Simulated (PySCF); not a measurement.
A side-by-side comparison of computed properties.

First species: SiCl2(SeBu)2, C8H18Cl2Se2Si.
Numbering: `[CH3:1][CH2:2][CH2:3][CH2:4][Se:5][Si:6]([Cl:7])([Cl:8])[Se:9][CH2:10][CH2:11][CH2:12][CH3:13]` (hydrogens: H14, H15, H16 on C1; H17, H18 on C2; H19, H20 on C3; H21, H22 on C4; H23, H24 on C10; H25, H26 on C11; H27, H28 on C12; H29, H30, H31 on C13)

Second species: fac-Mo(C2H4)3(CO)3, C₉H₁₂MoO₃ (singlet state).
SMILES: `[O+]#[C-]->[Mo]123(<-[C-]#[O+])(<-[C-]#[O+])(<-[CH2]=[CH2]->1)(<-[CH2]=[CH2]->2)<-[CH2]=[CH2]->3`

Levels: B3LYP/def2-SVPD for HOMO energy, LUMO energy, HOMO–LUMO gap and static isotropic polarisability; TDDFT B3LYP/def2-SVPD for lowest singlet excitation; TDA B3LYP/def2-SVPD for lowest triplet excitation (Tamm–Dancoff). Geometries: PBE0-D3(BJ)/def2-SVP. Each species is one conformer at its optimised geometry, gas phase (atoms past krypton carry core potentials, spin–orbit coupling is left out). Electronic properties by PySCF.

Values for the first species:

* HOMO energy: -6.62 eV
* LUMO energy: -1.08 eV
* HOMO–LUMO gap: 5.54 eV
* Lowest singlet excitation: 4.57 eV
* Lowest triplet excitation (Tamm–Dancoff): 4.21 eV
* Static isotropic polarisability: 214.7 au

(1) Estimate the same properties for the second species, and the change in each.

Answers

(1) 
| property | first | second | second less first |
| --- | --- | --- | --- |
| HOMO energy | -6.62 eV | -6.14 eV | +0.48 eV |
| LUMO energy | -1.08 eV | -1.52 eV | -0.44 eV |
| HOMO–LUMO gap | 5.54 eV | 4.62 eV | -0.92 eV |
| lowest singlet excitation | 4.57 eV | 3.61 eV | -0.96 eV |
| lowest triplet excitation (Tamm–Dancoff) | 4.21 eV | 3.26 eV | -0.95 eV |
| static isotropic polarisability | 214.7 au | 169.8 au | -44.9 au |

On the first: In wavenumbers S1 is 36900 cm⁻¹ (1 eV = 8065.54 cm⁻¹). The principal polarisabilities are 187.7, 204.2 and 252.3 au; their mean is the isotropic value. The calculation is non-relativistic and has no spin–orbit coupling, an omission that weighs most on selenium.

On the second: The polarisability is 25.16 Å³ as a volume (1 au = 0.148185 Å³). No computed singlet falls in the visible range (750 to 380 nm, 1.65 to 3.26 eV); S1 lies 0.35 eV above its blue end. Atoms past krypton carry effective core potentials; spin–orbit coupling is left out.

Of two timed runs behind this (TDDFT B3LYP/def2-SVPD; inputs of 25 to 31 atoms), the shorter took 2.1 min of wall time and the longer 4 min, on 2 threads of Intel Xeon 6975P-C or Intel Xeon Platinum 8488C. The hosts were shared with other jobs.
